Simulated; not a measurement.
Reactions of `C[CH2][GeH3]`.

Program: an electronic-structure code. Geometries: PBE0-D4/def2-TZVP. ΔE: electronic, gas phase. CCSD(T)/CBS adds triple-zeta CCSD(T) − MP2 to the extrapolated MP2 energy (def2 sets, frozen cores). This one scheme is used for every species. Functionals use def2-TZVPP. Open shells (•) are unrestricted, without spin–orbit coupling. Elements past krypton have def2 core potentials. For Ge, Te, Ti outer-core shells are correlated without core-valence functions, which leaves a few kJ/mol of doubt a bond. Scalar relativity is left out up to krypton. Each species was taken in one conformer, which may not be the lowest.

```json
{"reaction": "`C[CH2][GeH3]` + `N[SiH3]` → `[SiH3][NH][GeH3]` + `CC`", "CCSD(T)/CBS(def2) (eV)": "-0.28"}
{"reaction": "`C[CH2][GeH3]` + NH₃ → `[NH2][GeH3]` + `CC`", "CCSD(T)/CBS(def2) (eV)": "?"}
{"reaction": "`C[CH2][GeH3]` + `[GeH2]` → `C[CH2][GeH]` + GeH₄", "CCSD(T)/CBS(def2) (eV)": "?"}
{"reaction": "`C[CH2][GeH3]` + `F[C](F)F`• → `[CH2][CH2][GeH3]`• + `FC(F)F`", "CCSD(T)/CBS(def2) (eV)": "?"}
{"reaction": "`C[CH2][GeH3]` + H₂Te → `[GeH3][CH2][TeH]` + CH₄", "CCSD(T)/CBS(def2) (eV)": "-0.24"}
{"reaction": "`C[CH2][GeH3]` + `N[SiH](S)Cl` → `CS[SiH](N)Cl` + `[CH3][GeH3]`", "CCSD(T)/CBS(def2) (eV)": "0.05"}
{"reaction": "`C[CH2][GeH3]` + `[OH][Ti]([F])([F])[F]` → `CC[O][Ti]([F])([F])[F]` + GeH₄", "CCSD(T)/CBS(def2) (eV)": "0.44"}
{"reaction": "`C[CH2][GeH3]` + `O[SiH2][SiH2]Cl` → `C[CH2][GeH2][Cl]` + `O[SiH2][SiH3]`", "CCSD(T)/CBS(def2) (eV)": "0.13"}
{"reaction": "`C[CH2][GeH3]` + H–F → `F[CH2][GeH3]` + CH₄", "CCSD(T)/CBS(def2) (eV)": "0.64"}
```

Fill in the missing values. (An estimate is asked.)

The calculation gave: `C[CH2][GeH3]` + NH₃ → `[NH2][GeH3]` + `CC`: -0.13 eV; `C[CH2][GeH3]` + `[GeH2]` → `C[CH2][GeH]` + GeH₄: -0.05 eV; `C[CH2][GeH3]` + `F[C](F)F`• → `[CH2][CH2][GeH3]`• + `FC(F)F`: -0.34 eV.

Largest T1 diagnostic: 0.023, for `[OH][Ti]([F])([F])[F]`.

Wall-clock times of runs on species here (2 to 12 atoms): PBE0-D4/def2-TZVPP single point (25 runs), 0.15 to 4 s each on 2 to 4 threads, plus one NVIDIA H100 GPU for one of the runs; PBE0-D4/def2-TZVP vibrational analysis (24 runs), 1.2 s to 2.6 min each on 2 to 4 threads, plus one NVIDIA H100 GPU for one of the runs. They ran on various AMD EPYC and Arm Neoverse processors (where recorded). Some hosts and some GPUs were shared, so the times are rough. The program was a development build.
